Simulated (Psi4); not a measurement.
Someone meant to run Psi4 with R2SCAN/6-31G** on CuF, charge -1, doublet, geometry from GFN2-xTB (such geometries of metal compounds can be far from the true shape) (the multiplicity is a formal guess) (a gas-phase anion, which may not be bound at this level).

Psi4 was given this input:
```
memory 2 GB

molecule {
-1 2
  Cu   -0.00000000   -0.00000000   -0.36514890
  F     0.00000000    0.00000000    1.17659091
}

set basis 6-31g**
set reference uks
set maxiter 3

energy('r2scan')
print_variables()
```

The log (banner, timings and long lists left out):

```
    SOCC [     0,    0,    1,    0 ]
    NA   [    11,    0,    5,    4 ]
    NB   [    11,    0,    4,    4 ]

   @DF-UKS iter   1: -1736.81367350639039    1.03062e+00   1.18288e-01 ADIIS
    Occupation by irrep:
             A1    A2    B1    B2
    DOCC [    10,    1,    4,    4 ]
    SOCC [     1,    0,    0,    0 ]
    NA   [    11,    1,    4,    4 ]
    NB   [    10,    1,    4,    4 ]

   @DF-UKS iter   2: -1703.46871609853383    3.33450e+01   2.62598e-01 ADIIS
   @DF-UKS iter   3: -1738.37626360492095   -3.49075e+01   9.18645e-02 ADIIS/DIIS

PsiException: Could not converge SCF iterations in 3 iterations.

  Failed to converge.

Traceback (most recent call last):
  File "psi4", line 375, in <module>
  File "<string>", line 24, in <module>
  File "site-packages/psi4/driver/driver.py", line 533, in energy
  File "site-packages/psi4/driver/procrouting/proc.py", line 2760, in run_scf
  File "site-packages/psi4/driver/procrouting/proc.py", line 2047, in scf_helper
  File "site-packages/psi4/driver/procrouting/scf_proc/scf_iterator.py", line 93, in scf_compute_energy
  File "site-packages/psi4/driver/procrouting/scf_proc/scf_iterator.py", line 86, in scf_compute_energy
  File "site-packages/psi4/driver/procrouting/scf_proc/scf_iterator.py", line 609, in scf_iterate

psi4.driver.p4util.exceptions.SCFConvergenceError: Could not converge SCF iterations in 3 iterations.

Printing out the relevant lines from the Psithon --> Python processed input file:
    """)
    core.IO.set_default_namespace("")
    core.set_global_option("BASIS", "6-31g**")
    core.set_global_option("REFERENCE", "uks")
    core.set_global_option("MAXITER", 3)
--> energy('r2scan')
    print_variables()

!-----------------------------------------------------!
!                                                     !
!  Could not converge SCF iterations in 3 iterations. !
!                                                     !
!-----------------------------------------------------!
```

Task: What went wrong, and how is it mended?

Result: maxiter is too small. The run doesn't converge: `Could not converge SCF iterations in 3 iterations.`. Mend: leave the default.
```diff
 set reference uks
-set maxiter 3
```
The mended run converges to -1739.97125 Eh.
